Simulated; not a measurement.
The numbers below are computed, except where a source is named.
Ionisation of the bohrium ion Bh+, [Rn] 5f14 6d4 7s2, to [Rn] 5f14 6d4 7s1 as the strength of local exchange is varied. Level of theory: Dirac Kohn-Sham, Slater X-alpha exchange (alpha = 2/3 is LDA exchange), no correlation, spin-unpolarised, spherical densities, point nucleus; open shells are shared between the two j in proportion to 2j + 1 (a radial shooting solver on a logarithmic mesh with Libxc functionals).

alpha  E(Bh+) (hartree)  exchange (hartree)  IE (eV)  -e of the level emptied (eV)  <r> of it (bohr)
0.603       -41794.6520           -550.6460   17.431                13.568 (7s1/2)             2.738
0.622       -41812.0061           -568.2429   17.608                13.735 (7s1/2)             2.729
0.631       -41820.2291           -576.5835   17.693                13.814 (7s1/2)             2.724
0.644       -41832.1098           -588.6370   17.815                13.930 (7s1/2)             2.718
0.667       -41853.1381           -609.9796   18.032                14.135 (7s1/2)             2.707
0.688       -41872.3474           -629.4855   18.232                14.324 (7s1/2)             2.697
0.863       -42032.7827           -792.7486   19.941                15.952 (7s1/2)             2.617
1.032       -42188.3229           -951.6222   21.667                17.610 (7s1/2)             2.544

NIST Atomic Spectra Database: 17.5 +/- 0.5 eV (semi-empirical). The Delta-SCF value meets it near alpha = 0.61. Spin polarisation and multiplet splitting are left out, so open shells lie too high by an amount that depends on their filling. Sharing an open shell by 2j + 1 raises it above the true ground level by a part of the spin-orbit splitting, which enters the differences from NIST.

Beside tabulated values, note that spin-unpolarised runs miss the spin-polarisation part of the exchange energy of open shells.

Cost: 16 timed runs behind this needed 0.28 to 0.33 s of wall time each (median 0.3 s), on one thread (processor not recorded).
